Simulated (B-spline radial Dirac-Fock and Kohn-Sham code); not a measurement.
## Subshell photoionisation cross sections of Cm³⁺ against photon energy

System: the Cm³⁺ ion, [Rn] 5f6 7p1 (an excited configuration).

Model: Dirac-Hartree-Slater photoionisation with all multipoles and Dirac-Fock thresholds. Program: a radial finite-basis atomic code. Values are in kb; a dash marks an energy below the computed threshold.

```csv
hν (eV),1s,3d3/2,3d5/2,4f5/2,6s
100,–,–,–,–,105
111,–,–,–,–,84.4
132,–,–,–,–,61.2
169,–,–,–,–,45.1
1650,–,–,–,281,2.22
2190,–,–,–,125,1.43
2984.4,–,–,–,48.0,0.864
4000,–,–,–,18.2,0.531
5414.7,–,82.2,110,6.27,0.318
64700,–,0.0220,0.0227,0.000197,0.00238
80000,–,0.0101,0.0101,7.61e-05,0.00147
100000,–,0.00442,0.00431,2.81e-05,0.000878
103000,–,0.00397,0.00385,2.46e-05,0.000820
```

At 103000 eV the multipoles beyond E1 give 52.3 % of 3d3/2, 55.2 % of 3d5/2, 71.1 % of 4f5/2, 9.8 % of 6s.
